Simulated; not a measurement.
# Energy profile

The step: CH₆ClNOSi ([CH3][O][SiH]([NH2])[Cl]) → CH₃ClOSi ([Cl][SiH]1[CH2][O]1) + NH₃ (still joined by a long Si–N bond); bonds formed: Si1–C4, N2–H5; bonds broken: C4–H5; bonds weakened to dative contacts: Si1–N2 (atoms numbered as in the saddle structure below).

Si1  (-0.812, 0.398, -0.083)
N2  (0.453, 0.235, 1.264)
O3  (-0.872, -0.947, -0.972)
C4  (0.576, -0.625, -1.224)
H5  (1.036, -0.082, 0.320)
H6  (-0.682, 1.748, -0.655)
Cl7  (-2.574, 0.490, 1.022)
H8  (0.272, -0.473, 1.967)
H9  (0.768, 1.095, 1.697)
H10  (0.697, -0.286, -2.254)
H11  (1.139, -1.552, -1.082)
(Å)

Electronic energies by CCSD(T) at an estimated basis limit (MP2 extrapolated from triple and quadruple zeta, plus CCSD(T) − MP2 in triple zeta), on PBE0-D4/def2-TZVP structures; CH6ClNOSi, closed shell; no counterpoise correction. Computed with an electronic-structure code (basis: def2-TZVPP and def2-QZVPP); correlated methods freeze the cores. Extrapolation: Hartree–Fock as exp(−7.88 √X), correlation as X^−2.97.

Task: Give the profile in kJ/mol, counted from the start structure. (To be estimated.)

Result: The calculation gives:
| point | kJ/mol |
| --- | --- |
| start structure | 0.0 |
| saddle | 293.5 |
| end structure | 213.0 |
| separated: CH3ClOSi (linked as [Cl][SiH]1[CH2][O]1; Si1, O3, C4, H6, Cl7, H10, H11; singlet) + NH3 (N2, H5, H8, H9; singlet) | 257.7 |

The T1 diagnostic stays at or below 0.013.

For scale, one of the runs: CCSD(T)/def2-TZVPP, 261 basis functions, launched by `dft run in.yaml --threads 8 --pin off --events-out ev --progress --plain --max-ram 19148MiB`. Hardware: 8 CPU threads of an Arm Neoverse V1, shared host. Wall time 110 s; peak host memory 6.2 GiB.
